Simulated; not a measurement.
Reactions of BGaH$_{4}$O (`O[BH][GaH2]`).

Gas-phase electronic energies from the program, PBE0-D4/def2-TZVP geometries. CCSD(T)/CBS adds triple-zeta CCSD(T) − MP2 to the extrapolated MP2 energy (def2 sets, frozen cores). This one scheme is used for every species. Functionals use def2-TZVPP. def2 core potentials past Kr. For Ga, I, Se, Sn, Zr outer-core shells are correlated without core-valence functions, which leaves a few kJ/mol of doubt a bond. Scalar relativity is left out up to krypton. Each species was taken in one conformer, which may not be the lowest. Close contacts that the SMILES don't draw, and that count in the energies: Ga···S 2.53 Å in `S[PH][GaH2]`; Ga···I 3.02 Å in `FC(I)[CH2][GaH2]`; Ga···O 2.20 Å in `O[Si](O)(O)[O][GaH2]`; H···Ga 2.00 Å in `CB/N=[CH]\[GaH2]`.

```json
{"reaction": "`O[BH][GaH2]` + `PS` → `S[PH][GaH2]` + `BO`", "ωB97M-V (eV)": "-0.87", "CCSD(T)/CBS(def2) (eV)": "-0.93"}
{"reaction": "`O[BH][GaH2]` + `[CH3][SnH3]` → `[CH3][SnH2][GaH2]` + `BO`", "ωB97M-V (eV)": "-0.76", "CCSD(T)/CBS(def2) (eV)": "-0.82"}
{"reaction": "`O[BH][GaH2]` + `C=C(N)S` → `C=C(N)SBO` + `[GaH3]`", "ωB97M-V (eV)": "-1.22", "CCSD(T)/CBS(def2) (eV)": "-1.19"}
{"reaction": "`O[BH][GaH2]` + `OCO` → `OBOCO` + `[GaH3]`", "ωB97M-V (eV)": "-1.62", "CCSD(T)/CBS(def2) (eV)": "-1.53"}
{"reaction": "`O[BH][GaH2]` + `CC(F)I` → `FC(I)[CH2][GaH2]` + `BO`", "ωB97M-V (eV)": "-0.21", "CCSD(T)/CBS(def2) (eV)": "-0.27"}
{"reaction": "`O[BH][GaH2]` + `[F][Zr]([F])([Cl])[SeH]` → `Cl[BH][GaH2]` + `[OH][Zr]([F])([F])[SeH]`", "ωB97M-V (eV)": "0.63", "CCSD(T)/CBS(def2) (eV)": "0.61"}
{"reaction": "`O[BH][GaH2]` + orthosilicic acid → `O[Si](O)(O)[O][GaH2]` + `BO`", "ωB97M-V (eV)": "-1.25", "CCSD(T)/CBS(def2) (eV)": "-1.26"}
{"reaction": "`O[BH][GaH2]` + `CBC` → `CBCBO` + `[GaH3]`", "ωB97M-V (eV)": "-0.45", "CCSD(T)/CBS(def2) (eV)": "-0.39"}
{"reaction": "`O[BH][GaH2]` + `[F][AlH2]` → `O[BH][AlH][F]` + `[GaH3]`", "ωB97M-V (eV)": "0.16", "CCSD(T)/CBS(def2) (eV)": "0.19"}
{"reaction": "`O[BH][GaH2]` + `C=NBC` → `CB/N=[CH]\\[GaH2]` + `BO`", "ωB97M-V (eV)": "0.35", "CCSD(T)/CBS(def2) (eV)": "0.32"}
```

Largest T1 diagnostic: 0.016, for `[OH][Zr]([F])([F])[SeH]`.

Wall times of runs on species here (4 to 13 atoms): PBE0-D4/def2-TZVPP single point (24 runs), 0.3 to 14 s each on 2 to 4 threads, plus one NVIDIA H100 GPU for one of the runs; wB97M-V/def2-TZVPP single point (24 runs), 1.1 to 24 s each on 2 to 4 threads, plus one NVIDIA H100 GPU for one of the runs; PBE0-D4/def2-TZVP relaxation (24 runs), 1.4 s to 3.3 min each on 2 to 4 threads, plus one NVIDIA H100 GPU for 3 of the runs; PBE0-D4/def2-TZVP vibrational analysis (19 runs), 3 s to 4.2 min each on 2 to 4 threads, plus one NVIDIA H100 GPU for 2 of the runs. They ran on various AMD EPYC, Arm Neoverse and Intel Xeon processors (where recorded). Some hosts and some GPUs were shared, and the program was a development build.
